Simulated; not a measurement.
The thorium ion Th2+, configuration [Rn] 5f1 6d0.5 7s0.5 (fractional occupations, a model configuration). Method: non-relativistic Kohn-Sham, r2SCAN, spin-unpolarised, spherical densities, point nucleus; meta-GGA in the generalised Kohn-Sham scheme; relativity is left out, which matters for an element this heavy; computed with a radial shooting solver on a logarithmic mesh with Libxc functionals.

X-ray form factor f0, the Fourier transform of the density (f0(0) = 88):

sin(theta)/lambda (1/angstrom)  f0 (electrons)
0.05                                    86.761
0.1                                     83.551
0.15                                    79.334
0.2                                     74.843
0.25                                    70.496
0.3                                     66.493
0.4                                     59.580
0.5                                     53.696
0.6                                     48.490
0.8                                     39.991
1                                       33.687
1.25                                    27.532
1.5                                     22.551
2                                       16.144

The run behind this took 0.19 s of wall time on one thread (processor not recorded).
